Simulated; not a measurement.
Values are calculated unless marked as measured or tabulated.
Bk37+, 60 electrons, occupied as [Kr] 4d10 4f14.

Code: a radial shooting solver on a logarithmic mesh with Libxc functionals. Model: scalar-relativistic Kohn-Sham, PBEsol, spin-polarised, spherical densities, finite nucleus; Fermi nuclear charge, rms radius 5.82 fm (estimated from 0.836 A^(1/3) + 0.57 fm).

Energy parts (eV):
total: -853210.65
kinetic: 1028995.84
electron-nucleus: -2105770.05
Hartree: 236193.17
exchange-correlation: -12629.61

Orbitals (lengths in bohr, moments of r in powers of bohr; <r^-3> diverges for s and p1/2; r(90%) holds 90 % of the orbital's charge):
[
 {"orbital": "1s", "occ.": "2", "eigenvalue (eV)": "-133273.0", "<r^-3>": "-", "r(90%)": "0.0235", "<r^4>": "1.472e-07", "<r>": "0.01260"},
 {"orbital": "2s", "occ.": "2", "eigenvalue (eV)": "-26434.60", "<r^-3>": "-", "r(90%)": "0.0828", "<r^4>": "0.00001957", "<r>": "0.05284"},
 {"orbital": "2p", "occ.": "6", "eigenvalue (eV)": "-21773.98", "<r^-3>": "59740", "r(90%)": "0.0819", "<r^4>": "0.00001882", "<r>": "0.04997"},
 {"orbital": "3s", "occ.": "2", "eigenvalue (eV)": "-7670.541", "<r^-3>": "-", "r(90%)": "0.200", "<r^4>": "0.0006838", "<r>": "0.1363"},
 {"orbital": "3p", "occ.": "6", "eigenvalue (eV)": "-6390.468", "<r^-3>": "14870", "r(90%)": "0.212", "<r^4>": "0.0008471", "<r>": "0.1416"},
 {"orbital": "3d", "occ.": "10", "eigenvalue (eV)": "-5371.105", "<r^-3>": "1573", "r(90%)": "0.199", "<r^4>": "0.0006553", "<r>": "0.1290"},
 {"orbital": "4s", "occ.": "2", "eigenvalue (eV)": "-2853.154", "<r^-3>": "-", "r(90%)": "0.415", "<r^4>": "0.01286", "<r>": "0.2907"},
 {"orbital": "4p", "occ.": "6", "eigenvalue (eV)": "-2429.053", "<r^-3>": "4153", "r(90%)": "0.451", "<r^4>": "0.01782", "<r>": "0.3136"},
 {"orbital": "4d", "occ.": "10", "eigenvalue (eV)": "-2036.405", "<r^-3>": "411.4", "r(90%)": "0.472", "<r^4>": "0.02090", "<r>": "0.3211"},
 {"orbital": "4f", "occ.": "14", "eigenvalue (eV)": "-1637.191", "<r^-3>": "96.72", "r(90%)": "0.466", "<r^4>": "0.01939", "<r>": "0.3068"}
]

The highest occupied level is 4f at -1637.2 eV. Summed over all electrons, <r^2> = 3.958 bohr^2, which gives a Langevin (diamagnetic) susceptibility term of -3.13 x 10^-6 cm^3/mol. For comparison, the ionisation energy in NIST's Atomic Spectra Database is 1550 eV (theoretical). In exact Kohn-Sham theory the highest level is minus the ionisation energy, but local and semilocal functionals leave it too shallow, through self-interaction and a potential that decays too fast; potentials with the right tail come closer. The density falls to 0.001 e/bohr^3 at r = 1.02 bohr. The electron density at the nucleus is 1.051e+07 e/bohr^3 (large components only).

Beside tabulated values, note that scalar-relativistic runs lack spin-orbit coupling.

Cost: the calculation behind this needed 0.22 s of wall time on one thread (processor not recorded).
